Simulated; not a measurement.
Values are calculated unless marked as measured or tabulated.
Charge is removed step by step from the 3p3/2 level of the seaborgium ion Sg+, starting from [Ne] 3s2 3p(1/2: 2, 3/2: 4) 3d10 4s2 4p6 4d10 4f14 5s2 5p6 5d10 5f14 6s2 6p6 6d3 7s2. Level of theory: Dirac Kohn-Sham, PBE, spin-unpolarised, spherical densities, finite nucleus; open shells fill j = l - 1/2 first; Fermi nuclear charge, rms radius 5.97 fm (estimated from 0.836 A^(1/3) + 0.57 fm) (a radial shooting solver on a logarithmic mesh with Libxc functionals).

removed (e)  E - E(0) (eV)  eigenvalue (eV)  E minus straight line (eV)
0                    0.000          -6268.4                       0.000
0.25                1570.2          -6293.2                      -9.358
0.5                 3146.6          -6318.1                     -12.506
0.75                4729.3          -6343.2                      -9.401
1                   6318.2          -6368.5                       0.000

Removing the whole electron costs 6318.2 eV by Delta-SCF, against 6268.4 eV from minus the eigenvalue at the starting occupation. Slater's transition state (half an electron removed) gives 6318.1 eV. Integrating minus the eigenvalue over the occupation (Janak's theorem) gives 6318.2 eV. The mean slope of the eigenvalue, de/dn, is 100 eV per electron.

Timing: 5 timed runs behind this needed 0.24 to 0.36 s of wall time each (median 0.36 s), on one thread (processor not recorded).
